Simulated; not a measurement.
Exchange energies: the exact (Fock) value of the Kohn-Sham orbitals and density-functional approximations, as 100 (|E| - |E exact|)/|E exact|, negative where the magnitude is too small. Species: Og [Rn] 5f14 6d10 7s2 7p6; Ra2+ [Rn]; B4+ 1s1; Cn [Rn] 5f14 6d10 7s2. Calculated with a radial shooting solver on a logarithmic mesh with Libxc functionals: non-relativistic Kohn-Sham, PBE, spin-polarised, spherical densities, point nucleus. Every spin shell is full or empty, so the densities are truly spherical. Functionals are evaluated on that one density, not self-consistently.

functional             Og      Ra2+       B4+        Cn
exact (hartree)  -645.760  -401.108  -1.55628  -595.266
LDA                 -3.22     -3.69    -14.19     -3.28
B88                 +0.01     +0.02     -0.80     +0.02
PBEsol              -1.57     -1.78     -6.27     -1.59
B86b                -0.07     -0.05     -1.06     -0.06
APBE                +0.14     +0.18     -0.47     +0.15
SCAN                -0.09     +0.01     +0.04     -0.06
Tao-Mo              -0.85     -0.87     +0.06     -0.84
MVS                 -0.02     +0.03     +0.05     0.00

Time and hardware: 4 timed runs behind this took 0.16 to 0.79 s of wall time each, on one thread (processor not recorded).
